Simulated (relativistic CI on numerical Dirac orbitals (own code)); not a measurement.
# Electric-dipole lines of Cn⁸⁶⁺

These numbers are calculated, not measured: Dirac-Coulomb-Breit CI, KLI orbitals optimised for each configuration, model QED (radiative potential, 1s self-energy scaled to tabulated hydrogen-like ionisation energies up to Z = 110 and extrapolated), unscaled Slater integrals (own radial code, finite nucleus).

Configurations in the expansion (outside the closed core [Ne]): 3s2.3p6.3d8, 3s2.3p5.3d9, 3s2.3p4.3d10, 3s.3p6.3d9, 3p6.3d10, 3s2.3p6.3d7.4s, 3s.3p5.3d10, 3s2.3p6.3d7.4p, 3s2.3p6.3d7.4d, 3s2.3p4.3d9.4s, 3s2.3p5.3d8.4s, 3s2.3p6.3d7.4f, 3s2.3p6.3d6.4s2, 3s2.3p4.3d9.4p, 3s2.3p5.3d8.4p, 3s2.3p6.3d6.4s.4p. Levels of other configurations are missing.

```csv
λ vac (nm),Lower,Upper,A (s⁻¹),gf,Branching (%)
0.23563,3s2.3p6.3d8 3F_4 [1],3s2.3p5.3d8.4s 3D°_3 [105],1.75e+14,1.02e+00,94.0
0.23601,3s2.3p6.3d8 3F_4 [1],3s2.3p5.3d8.4s 3F°_4 [101],9.86e+13,7.41e-01,90.3
0.23670,3s2.3p6.3d8 1G_4 [6],3s2.3p5.3d8.4s 1G°_4 [188],2.35e+14,1.78e+00,89.5
0.23703,3s2.3p6.3d8 3F_3 [4],3s2.3p5.3d8.4s 3D°_2 [175],2.08e+14,8.76e-01,90.7
0.23763,3s2.3p6.3d8 3F_4 [1],3s2.3p5.3d8.4s 3F°_4 [97],1.95e+14,1.49e+00,97.2
0.23798,3s2.3p6.3d8 1G_4 [6],3s2.3p5.3d8.4s 1H°_5 [177],2.16e+14,2.02e+00,98.8
0.23811,3s2.3p6.3d8 3F_4 [1],3s2.3p5.3d8.4s 5F°_5 [94],7.10e+13,6.64e-01,94.6
0.23820,3s2.3p6.3d8 3F_3 [4],3s2.3p5.3d8.4s 3G°_4 [168],1.56e+14,1.19e+00,97.4
0.23867,3s2.3p6.3d8 1D_2 [2],3s2.3p5.3d8.4s 3D°_3 [96],1.58e+14,9.47e-01,88.5
0.23894,3s2.3p6.3d8 3F_4 [1],3s2.3p5.3d8.4s 3G°_5 [91],1.83e+14,1.72e+00,99.4
0.25867,3s2.3p6.3d8 3F_4 [1],3s2.3p6.3d7.4p 3G°_5 [65],8.93e+13,9.85e-01,99.8
0.25941,3s2.3p6.3d8 3F_4 [1],3s2.3p6.3d7.4p 3F°_4 [59],7.22e+13,6.55e-01,99.8
0.35870,3s2.3p6.3d8 3F_2 [8],3s2.3p5.3d9 3D°_1 [37],2.06e+14,1.19e+00,72.9
0.35993,3s2.3p6.3d8 3F_3 [4],3s2.3p5.3d9 3F°_3 [21],6.58e+13,8.95e-01,26.5
0.36055,3s2.3p5.3d9 3F°_3 [15],3s2.3p4.3d10 1D_2 [80],1.92e+14,1.87e+00,78.1
0.36230,3s2.3p6.3d8 1G_4 [6],3s2.3p5.3d9 3F°_3 [21],1.65e+14,2.27e+00,66.2
0.38135,3s2.3p5.3d9 3F°_4 [10],3s.3p6.3d9 3D_3 [35],1.83e+14,2.79e+00,65.0
0.95632,3s2.3p6.3d7.4p 3F°_4 [28],3s2.3p6.3d7.4d 3D_3 [157],4.20e+13,4.04e+00,97.8
0.95912,3s2.3p6.3d7.4p 3F°_4 [28],3s2.3p6.3d7.4d 3F_4 [156],2.61e+13,3.24e+00,66.2
0.96195,3s2.3p6.3d7.4p 3F°_3 [33],3s2.3p6.3d7.4d 3G_4 [162],3.19e+13,3.99e+00,98.4
0.96260,3s2.3p6.3d7.4p 3G°_5 [29],3s2.3p6.3d7.4d 3G_5 [155],2.19e+13,3.35e+00,63.1
0.96302,3s2.3p6.3d7.4p 3D°_2 [31],3s2.3p6.3d7.4d 3F_3 [158],3.17e+13,3.09e+00,91.5
0.96483,3s2.3p6.3d7.4p 3G°_5 [29],3s2.3p6.3d7.4d 3H_6 [154],3.10e+13,5.62e+00,99.7
1.0053,3s2.3p6.3d7.4s 3F_4 [23],3s2.3p6.3d7.4p 3D°_3 [123],3.92e+13,4.16e+00,79.7
1.0084,3s2.3p6.3d7.4s 3F_4 [23],3s2.3p6.3d7.4p 3F°_4 [121],2.38e+13,3.27e+00,39.5
1.0113,3s2.3p6.3d7.4s 5F_5 [22],3s2.3p6.3d7.4p 3G°_5 [119],2.09e+13,3.53e+00,52.3
1.0128,3s2.3p6.3d7.4s 3P_2 [24],3s2.3p6.3d7.4p 3D°_3 [124],2.78e+13,2.99e+00,56.0
1.0144,3s2.3p6.3d7.4s 3D_3 [26],3s2.3p6.3d7.4p 3F°_4 [128],2.92e+13,4.05e+00,90.3
1.0158,3s2.3p6.3d7.4s 5F_5 [22],3s2.3p6.3d7.4p 5G°_6 [118],2.77e+13,5.58e+00,100.0
1.0661,3s2.3p6.3d8 3F_4 [1],3s2.3p5.3d9 3D°_3 [12],1.31e+13,1.57e+00,91.8
```

Terms are leading LS components. Brackets give the number of a level in order of energy, since labels repeat. The list gives strong lines, with weight on those to low levels, without lines whose two gauges differ by over a factor of 2.5, among the lowest 200 of 1511 levels, so that lines to higher ones, which can be the strongest, are missing. Levels whose partners in the same complex of configurations lie outside the list can be far off, and so can their lines. Rates are taken at the computed energies, electric ones in the length gauge.

At this charge energies of transitions that change n are usually good to better than 1 %, and those within a shell (Δn = 0) to a few per cent.

LS names give the leading component of a level, which can be under half, so a name can repeat, a term be missing and a line seem to break the LS rules.

Timing: the calculation behind this took 2.9 s on one thread (processor not recorded).
